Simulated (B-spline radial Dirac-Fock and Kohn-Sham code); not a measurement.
**Fr²²⁺: L2-M45M45 lines in intermediate coupling**

System: Fr²²⁺, 1s2 2s2 2p6 3s2 3p6 3d10 4s2 4p6 4d10 4f14 5s2 5p3.

The computed values come from a B-spline atomic structure program: ΔSCF Dirac-Fock with Breit, self-energy and vacuum polarisation, finite nucleus, configuration average. The two-hole levels come from diagonalising the Coulomb interaction among the jj configurations; intensities are independent-particle Coulomb rates. Kinetic energies are from the vacuum level. Electron correlation is not included. Open outer shells are spectators and are not coupled to the holes.

```
kinetic energy (eV)  J  leading jj holes (weight)  leading LS term (weight)
            10969.6  0                M4M4 (1.00)                ³P0 (0.53)
            10998.2  2                M4M4 (1.00)                ³F2 (0.63)
            11123.1  4                M4M5 (1.00)                ¹G4 (0.84)
            11124.3  1                M4M5 (1.00)                ³P1 (1.00)
            11129.7  2                M4M5 (1.00)                ³P2 (0.51)
            11141.2  3                M4M5 (1.00)                ³F3 (1.00)
            11240.4  0                M5M5 (1.00)                ¹S0 (0.53)
            11264.4  2                M5M5 (1.00)                ¹D2 (0.49)
            11274.6  4                M5M5 (1.00)                ³F4 (0.84)
```

The intensity is shared as follows: 11123.1 eV 67.7 %, 10998.2 eV 17.3 %, 11141.2 eV 8.4 %, 10969.6 eV 2.0 %, 11264.4 eV 1.6 %, 11129.7 eV 1.3 %, 11124.3 eV 1.1 %, 11274.6 eV 0.5 %, 11240.4 eV 0.2 %.

The strongest line, by its leading LS label ¹G4, lies at 11123.1 eV. The mean weight of the leading component is 1.00 in jj and 0.71 in LS coupling, so jj labels describe these levels better.
